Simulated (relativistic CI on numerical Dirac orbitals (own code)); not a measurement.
Energy levels of Md LXVI

These numbers are calculated, not measured: Dirac-Coulomb-Breit CI, separate exchange-only KLI orbitals for each configuration, model QED, unscaled Slater integrals (own radial code, finite nucleus).

Configurations in the expansion (outside the closed core [Ar] 3d10): 4s²4p⁶, 4s²4p⁵4d, 4s²4p⁵4f, 4s4p⁶4d, 4s4p⁶4f, 4s²4p⁵5s, 4p⁶4d4f, 4p⁶4d², 4p⁵4d³, 4p⁵4d²4f, 4p⁵4d²5s, 4p⁶4f², 4p⁵4d4f², 4p⁵4f³, 4p⁵4f²5s. Double excitations out of closed p, d and f shells are left out; levels of such configurations are missing from the list, as are those of other unlisted configurations, and high levels can miss mixing partners.

```
No.  Configuration  Term  J   E (eV)    %  Landé g  Lifetime (s)         jj configuration (%)
  1         4s²4p⁶    ¹S  0     0.00  100                                        closed (100)
  2       4s²4p⁵4d   ³P°  0   247.92  100                                 4p3/2^3 4d3/2 (100)
  3       4s²4p⁵4d   ³P°  1   257.39   64    1.136      2.68e-11           4p3/2^3 4d3/2 (98)
  4       4s²4p⁵4d   ³F°  3   259.70   55    1.058      1.78e-02          4p3/2^3 4d3/2 (100)
  5       4s²4p⁵4d   ³D°  2   262.14   53    1.061      1.67e-03          4p3/2^3 4d3/2 (100)
  6       4s²4p⁵4d   ³F°  4   352.53  100    1.240      2.18e-07          4p3/2^3 4d5/2 (100)
  7       4s²4p⁵4d   ¹D°  2   356.58   47    1.199      1.77e-07          4p3/2^3 4d5/2 (100)
  8       4s²4p⁵4d   ³D°  3   364.84   70    1.226      1.64e-07          4p3/2^3 4d5/2 (100)
  9       4s²4p⁵4d   ¹P°  1   392.57   57    1.003      2.87e-13           4p3/2^3 4d5/2 (98)
 10       4s²4p⁵4f    ³D  1   653.61   99    0.490      8.38e-13           4p3/2^3 4f5/2 (99)
 11       4s²4p⁵4f    ³G  4   662.55   55    1.026      7.16e-13          4p3/2^3 4f5/2 (100)
 12       4s²4p⁵4f    ³D  2   662.94   58    0.952      7.65e-13           4p3/2^3 4f5/2 (94)
 13       4s²4p⁵4f    ³F  3   667.89   51    0.992      6.84e-13          4p3/2^3 4f5/2 (100)
 14       4s²4p⁵4f    ³G  5   689.47  100    1.190      1.17e-12          4p3/2^3 4f7/2 (100)
 15       4s²4p⁵4f    ¹F  3   694.39   45    1.130      1.20e-12          4p3/2^3 4f7/2 (100)
 16       4s²4p⁵4f    ³F  4   700.18   71    1.169      1.13e-12          4p3/2^3 4f7/2 (100)
 17       4s²4p⁵4f    ¹D  2   701.03   63    0.977      1.38e-12           4p3/2^3 4f7/2 (94)
 18       4s²4p⁵4d   ³F°  2   763.97   74    0.756      6.36e-10    4p1/2 4p3/2^4 4d3/2 (100)
 19       4s²4p⁵4d   ³D°  1   793.96   46    0.830      5.51e-14     4p1/2 4p3/2^4 4d3/2 (99)
 20       4s²4p⁵4d   ³P°  2   863.87   46    1.274      6.44e-10    4p1/2 4p3/2^4 4d5/2 (100)
 21       4s²4p⁵4d   ³F°  3   867.86   43    1.100      5.18e-10    4p1/2 4p3/2^4 4d5/2 (100)
 22        4s4p⁶4d    ³D  1   969.29   99    0.489      5.47e-14                4s 4d3/2 (99)
 23        4s4p⁶4d    ³D  2   974.55   68    1.100      5.73e-14                4s 4d3/2 (99)
 24        4s4p⁶4d    ³D  3  1065.20   98    1.319      5.95e-14                4s 4d5/2 (98)
 25        4s4p⁶4d    ¹D  2  1078.36   68    1.043      5.86e-14                4s 4d5/2 (99)
 26       4s²4p⁵4f    ³G  3  1169.08   73    0.816      7.09e-13    4p1/2 4p3/2^4 4f5/2 (100)
 27       4s²4p⁵4f    ³F  2  1179.88   44    0.880      6.28e-13     4p1/2 4p3/2^4 4f5/2 (99)
 28       4s²4p⁵4f    ³D  3  1201.92   53    1.194      7.12e-13     4p1/2 4p3/2^4 4f7/2 (99)
 29       4s²4p⁵4f    ³G  4  1202.57   41    1.074      1.18e-12    4p1/2 4p3/2^4 4f7/2 (100)
 30        4s4p⁶4f   ³F°  2  1372.93  100    0.657      5.65e-14               4s 4f5/2 (100)
 31        4s4p⁶4f   ³F°  3  1375.85   70    1.048      5.46e-14                4s 4f5/2 (98)
 32        4s4p⁶4f   ³F°  4  1403.07  100    1.240      5.61e-14               4s 4f7/2 (100)
 33        4s4p⁶4f   ¹F°  3  1409.15   70    1.016      5.70e-14                4s 4f7/2 (98)
 34       4s²4p⁵5s   ³P°  2  1548.31  100    1.490      2.61e-11             4p3/2^3 5s (100)
 35       4s²4p⁵5s   ¹P°  1  1551.62   66    1.157      3.53e-14             4p3/2^3 5s (100)
 36         4p⁶4d²    ³F  2  1945.42   70    0.774                               4d3/2^2 (99)
 37         4p⁶4d²    ³P  0  1960.28   65                                        4d3/2^2 (99)
 38         4p⁶4d²    ³F  3  2041.83  100    1.073                          4d3/2 4d5/2 (100)
 39         4p⁶4d²    ³P  2  2048.37   50    1.164                           4d3/2 4d5/2 (99)
 40         4p⁶4d²    ¹G  4  2050.83   75    1.050                           4d3/2 4d5/2 (99)
 41         4p⁶4d²    ³P  1  2050.93  100    1.491                          4d3/2 4d5/2 (100)
 42       4s²4p⁵5s   ³P°  0  2059.20  100               2.49e-11       4p1/2 4p3/2^4 5s (100)
 43       4s²4p⁵5s   ³P°  1  2060.73   66    1.320      1.22e-13       4p1/2 4p3/2^4 5s (100)
 44         4p⁶4d²    ³F  4  2143.45   75    1.180                               4d5/2^2 (99)
 45         4p⁶4d²    ¹D  2  2149.04   48    1.197                              4d5/2^2 (100)
 46         4p⁶4d²    ¹S  0  2164.14   65                                        4d5/2^2 (99)
 47         4p⁵4d³   ³D°  2  2194.06   28    1.082                       4p3/2^3 4d3/2^3 (99)
 48         4p⁵4d³   ⁵D°  1  2198.68   24    1.031                       4p3/2^3 4d3/2^3 (97)
 49         4p⁵4d³   ³P°  0  2199.70   50                                4p3/2^3 4d3/2^3 (99)
 50         4p⁵4d³   ³F°  3  2201.81   26    1.059                       4p3/2^3 4d3/2^3 (99)
 51         4p⁵4d³   ⁵F°  3  2283.61   37    1.263                 4p3/2^3 4d3/2^2 4d5/2 (99)
 52         4p⁵4d³   ⁵S°  2  2287.70   25    1.474                 4p3/2^3 4d3/2^2 4d5/2 (99)
 53         4p⁵4d³   ⁵G°  4  2288.28   31    1.181                 4p3/2^3 4d3/2^2 4d5/2 (99)
 54         4p⁵4d³   ⁵D°  2  2291.81   38    1.124                 4p3/2^3 4d3/2^2 4d5/2 (98)
 55         4p⁵4d³   ⁵D°  1  2292.18   40    1.010                 4p3/2^3 4d3/2^2 4d5/2 (99)
 56         4p⁵4d³   ⁵D°  0  2293.95   41                          4p3/2^3 4d3/2^2 4d5/2 (98)
 57         4p⁵4d³   ³G°  5  2294.25   34    1.133                 4p3/2^3 4d3/2^2 4d5/2 (98)
 58         4p⁵4d³   ³G°  3  2294.59   43    1.030                 4p3/2^3 4d3/2^2 4d5/2 (98)
 59         4p⁵4d³   ³F°  4  2294.61   29    1.073                 4p3/2^3 4d3/2^2 4d5/2 (98)
 60         4p⁵4d³   ³H°  6  2295.11   42    1.101                4p3/2^3 4d3/2^2 4d5/2 (100)
 61         4p⁵4d³   ³G°  4  2299.91   33    1.088                 4p3/2^3 4d3/2^2 4d5/2 (99)
 62         4p⁵4d³   ³D°  2  2300.67   33    1.200                 4p3/2^3 4d3/2^2 4d5/2 (99)
 63         4p⁵4d³   ³S°  1  2300.77   32    1.608                 4p3/2^3 4d3/2^2 4d5/2 (99)
 64         4p⁵4d³   ³G°  3  2302.30   27    1.129                 4p3/2^3 4d3/2^2 4d5/2 (98)
 65         4p⁵4d³   ¹H°  5  2306.60   32    1.064                 4p3/2^3 4d3/2^2 4d5/2 (99)
 66         4p⁵4d³   ³G°  3  2310.01   41    0.850                 4p3/2^3 4d3/2^2 4d5/2 (66)
 67         4p⁵4d³   ³F°  4  2312.19   42    1.190                 4p3/2^3 4d3/2^2 4d5/2 (98)
 68         4p⁵4d³   ³P°  2  2314.10   26    1.148                 4p3/2^3 4d3/2^2 4d5/2 (93)
 69         4p⁵4d³   ³F°  2  2317.25   27    0.905                 4p3/2^3 4d3/2^2 4d5/2 (67)
 70         4p⁵4d³   ³D°  3  2322.09   46    1.228                 4p3/2^3 4d3/2^2 4d5/2 (98)
```

Energies count from the lowest computed level; ° marks odd parity; lifetimes are radiative, by E1, M1, E2, M2, E3 decay to levels of this space only; some are left blank where a channel outside the calculation adds to the decay or the decay crosses a small, uncertain gap. Filled j subshells are mostly left out of the jj labels.

The mean weight of the leading LS term, summed over parents, in these 70 levels is 58 %, and that of the leading jj configuration (from the same eigenvectors) 98 %, so jj coupling describes them better and the LS labels are nominal.

At this charge energies of transitions that change n are usually good to better than 1 %, and those within a shell (Δn = 0) to a few per cent.

LS names give the leading component of a level, which can be under half, so a name can repeat, a term be missing and a line seem to break the LS rules.

The run behind this took 0.9 s of wall time on one thread of Intel Xeon 6975P-C (Granite Rapids). The host was shared with other jobs.
